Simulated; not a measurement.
Results of a calculation; reference values are marked as such.
Fe XXII, 5 electrons, occupied as [He] 2s2 3s1 (not the ground configuration). Code: a radial shooting solver on a logarithmic mesh with Libxc functionals. Model: non-relativistic Kohn-Sham, r2SCAN, spin-polarised, spherical densities, point nucleus; open shells are filled with parallel spins first; meta-GGA in the generalised Kohn-Sham scheme.

Local quantities along the radius. ELF = 1/(1 + alpha^2) is the electron localisation function; alpha = (tau - tau_W)/tau_unif compares the Pauli kinetic energy density with that of the uniform gas (summed over spins).

```
   r/bohr * ELF (the largest magnitude, 1, reaches the edge; | marks zero)
  0.00414 |                                                      *
  0.00463 |                                                      *
 0.005138 |                                                      *
 0.005747 |                                                      *
 0.006377 |                                                      *
 0.007132 |                                                      *
 0.007978 |                                                      *
 0.008852 |                                                      *
 0.009901 |                                                      *
  0.01099 |                                                      *
  0.01229 |                                                      *
  0.01374 |                                                      *
  0.01525 |                                                      *
  0.01706 |                                                      *
  0.01893 |                                                      *
  0.02117 |                                                      *
  0.02368 |                                                      *
  0.02628 |                                                      *
  0.02939 |                                                      *
  0.03261 |                                                      *
  0.03648 |                                                      *
  0.04047 |                                                      *
  0.04527 |                                                      *
  0.05063 |                                                      *
  0.05618 |                                                     *
  0.06284 |                                                    *
  0.06973 |                                                *
  0.07799 |                                  *
  0.08724 |               *
   0.0968 |     *
   0.1083 |  *
   0.1201 | *
   0.1344 |   *
   0.1491 |           *
   0.1668 |                               *
   0.1865 |                                               *
    0.207 |                                                   *
   0.2315 |                                                   *
   0.2569 |                                               *
   0.2873 |                              *
   0.3214 |          *
   0.3566 |   *
   0.3989 |   *
   0.4426 |        *
    0.495 |                            *
   0.5537 |                                               *
   0.6144 |                                                     *
   0.6872 |                                                      *
   0.7625 |                                                      *
   0.8529 |                                                      *
   0.9464 |                                                      *
    1.059 |                                                      *
    1.184 |                                                      *
    1.314 |                                                      *
    1.469 |                                                      *
     1.63 |                                                      *
```

On this mesh the ELF has minima near r = 0.12, 0.40 bohr, which separate the shells, and maxima near 0.23 (0.95).

Self-consistent cycle (total energy in hartree, residual of the potential): 1: -833.254811, 1e+01; 2: -833.521432, 1e+01; 3: -833.772132, 3e-01; 4: -833.772307, 1e-01; 5: -833.772362, 5e-03; 6: -833.772362, 2e-04; 7: -833.772362, 6e-05; 8: -833.772362, 3e-06; 9: -833.772362, 2e-06.

Time and hardware: the run behind this needed 0.08 s (wall time) on one thread (processor not recorded).
